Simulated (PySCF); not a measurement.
Electron correlation in U²⁺ (uranium, charge +2)

[Rn] 5f3 6d1, one real determinant (an excited configuration). Calculation: PySCF 2.14, in cc-pVDZ-X2C (9s8p6d4f1g, 100 functions); scalar relativity by spin-free X2C-1e. Frozen: [Kr] 4d10 4f14; 30 electrons correlated.

MP2 pair energies summed by pair of shells (mhartree):

```csv
pair,energy,share (%)
5d-5d,-161.57,23.2
5d-6p,-114.75,16.5
6p-6p,-93.43,13.4
5f-6p,-78.45,11.3
5d-5f,-62.55,9.0
5d-6s,-29.06,4.2
6s-6p,-27.09,3.9
5p-5d,-26.94,3.9
6p-6d,-22.02,3.2
5f-6s,-11.89,1.7
5f-5f,-11.15,1.6
5p-5p,-9.60,1.4
5f-6d,-8.40,1.2
5p-6p,-6.82,1.0
5d-6d,-6.26,0.9
5p-5f,-5.63,0.8
5s-5d,-4.65,0.7
5p-6s,-4.36,0.6
6s-6s,-4.34,0.6
6s-6d,-2.45,0.4
5s-5p,-2.28,0.3
5s-6p,-0.70,0.1
5s-5f,-0.64,0.1
5s-5s,-0.57,0.1
5p-6d,-0.43,0.1
5s-6s,-0.24,0.0
5s-6d,-0.03,0.0
```

Total MP2 correlation energy: -696.30 mhartree.

Same-spin part -264.02 and opposite-spin part -432.27 mhartree; SCS-MP2 scales them by 1/3 and 6/5 to -606.74 mhartree.

The reference is one real determinant that mixes LS terms of this configuration.

This basis was not built for core-valence correlation, so the inner-shell part is incomplete.
